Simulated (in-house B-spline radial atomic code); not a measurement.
The outermost shell (largest non-relativistic mean radius) with and without relativity; Dirac values are averaged over j. Computed with a B-spline radial code for spherical atoms: non-relativistic Hartree-Fock and Dirac-Hartree-Fock, averages of the configuration (point nuclei without relativity, finite nuclei with it).

```csv
ion,configuration,outermost shell,radius non-relativistic (bohr),radius Dirac (bohr),radius change (%),level non-relativistic (eV),level Dirac (eV),spin-orbit splitting (eV)
Cr4+,[Ar] 3d2,3d,1.0115,1.0148,0.32709,-68.814,-68.485,0.11202
Mo4+,[Kr] 4d2,4d,1.5098,1.5218,0.79464,-53.553,-52.937,0.28683
W4+,[Xe] 4f14 5d2,5d,1.6418,1.6654,1.4414,-50.865,-49.529,0.91663
Sg4+,[Rn] 5f14 6d2,6d,1.8424,1.8914,2.6609,-47.510,-45.172,1.6539
```

Time and hardware: 8 timed runs behind this took 0.06 to 2.3 s of wall time each (median 0.6 s), on one thread (processor not recorded).
